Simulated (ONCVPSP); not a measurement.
**How hard is this curium (Cm) ONCV potential?**

Cm (Z = 96), optimised norm-conserving Vanderbilt (ONCV), made with ONCVPSP 4.0.1 (PBE, scalar-relativistic). Core [Xe] 4f14 5d10, reference 5f7 6s2 6p6 6d1 7s2. Waves: 6s+7s: rc 2.60 bohr, ncon 3, nbas 7, qcut 5.3 1/bohr, 2 projectors; 6p: rc 1.55 bohr, ncon 5, nbas 10, qcut 6.1 1/bohr, 2 projectors, debl 3.7 Ha; 6d: rc 3.80 bohr, ncon 4, nbas 8, qcut 5 1/bohr, 2 projectors, debl 3.2 Ha; 5f: rc 1.00 bohr, ncon 5, nbas 9, qcut 12.1 1/bohr, local. Local part: the f channel. Core correction: none.

Q: For each optimised wave give the share of its norm inside rc, the residual kinetic energy above qcut (Ha) and the cutoffs (Ha) for errors of 10, 1, 0.1 and 0.01 mHa per electron.

A:

```tsv
wave	norm inside rc	residual KE	10 mHa	1 mHa	0.1 mHa	0.01 mHa
6s	0.991	1.4e-07	2.9	7.3	9.7	11.3
7s	0.161	2.5e-07	2.6	7.5	10.1	11.7
6p	0.438	2.6e-04	12.7	16.4	29.9	130.0
p projector 2	0.079	3.7e-03	13.7	101.8	171.1	187.0
6d	0.724	5.9e-10	4.1	5.8	7.2	8.5
d projector 2	0.242	1.8e-06	7.3	9.3	10.6	11.7
5f	0.401	2.2e-03	62.5	99.8	296.8	340.2
```

The occupied waves need 100 Ha and 297 Ha for 1 and 0.1 mHa. Note: ghosts flagged at negative energy: s at -174.4 eV, p at -51.9 eV; GHOST(+) flagged for d at 44.8 eV. A true bound ghost makes a file unfit for plane-wave use. 1 of 4 tests not solved or not reliable.

The ONCVPSP run behind this took 7.3 s (wall time) on one thread (processor not recorded).
